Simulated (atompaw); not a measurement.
**americium: one change to a PAW (atompaw) potential, before and after**

atompaw 4.2.0.5 input, output lines left out:

```
Am 95
GGA-PBESOL scalarrelativistic loggrid 2001 logderivrange -6 5 276
7 7 6 5 0 0
7 0 0.5
7 1 0
6 2 0
5 3 7
0 0 0
c
c
c
c
c
v
v
c
c
c
c
v
v
c
c
c
v
c
c
3
3.00 2.40 2.60 1.65
n
n
y
-0.35
n
y
0.05
y
0.85
n
bloechl besselshape
bessel
```

All-electron outer shells of the reference configuration (PBEsol, scalar-relativistic, ld1.x):

```csv
shell,level (eV),outermost node (bohr),outermost maximum (bohr)
6s,-60.80,0.73,1.26
6p,-32.78,0.83,1.52
5f,-12.35,0.41,0.96
7s,-11.79,1.65,3.15
6d,-9.84,1.00,2.27
7p,-7.29,2.09,4.25
```

Change: local potential vpsmatchnc scheme with l = 4 at 0 Ry, radius 2.60 bohr.

Cutoffs: the cutoffs (Ry, on a coarse ladder) from which the occupation-weighted sum of valence levels, in a spherical-Bessel basis at the reference potential, stays within 10 and 1 mRy of its value at 400 Ry; they do not see the model core or the augmentation charge, which bear on the density cutoff.

Task: What does the change do?

Result: The potential gets harder (15 Ry and 21 Ry → 55 Ry and 70 Ry); the bound ghosts move from f to f, s; the d channel binds one level more than in the base; the range in which the p phases agree narrows (upper end at the end of the scan → 0.2); the range in which the d phases agree widens (upper end 0.4 → 1.6). A state that the projectors do not describe sees the local part alone, so a deeper or shallower local part can create or remove a ghost.

| quantity | base | changed |
| --- | --- | --- |
| cutoff, loose | 15 Ry | 55 Ry |
| cutoff, tight | 21 Ry | 70 Ry |
| loose cutoff by channel (10 mRy a level) | s 12 Ry, p 12 Ry | s 45 Ry, p 45 Ry |
| bound ghosts | f | s, f |
| s: phases at 3.01 bohr within 0.05 rad from the reference energy up to (Ry; the scan ends near 5) | 3.2 | 3.3 |
| p: phases at 3.01 bohr within 0.05 rad from the reference energy up to (Ry; the scan ends near 5) | to the end of the scan | 0.2 |
| d: phases at 3.01 bohr within 0.05 rad from the reference energy up to (Ry; the scan ends near 5) | 0.4 | 1.6 |
| f: phases at 3.01 bohr within 0.05 rad from the reference energy up to (Ry; the scan ends near 5) | 3.8 | 4.0 |
| lowest overlap eigenvalue by channel | s 0.42, p 0.55, d 0.00, f 0.17 | s 0.06, p 0.23, d 0.00, f 0.22 |

 A true bound ghost makes a file unfit for plane-wave use even where its test errors are small: the radial tests pick states by their node count and pass the ghost by. The cutoffs see the waves, projectors and local potential, not the compensation charge or the core.

Time and hardware: of two timed runs behind this, the shorter took 13 s of wall time and the longer 14 s, on one thread (processor not recorded).
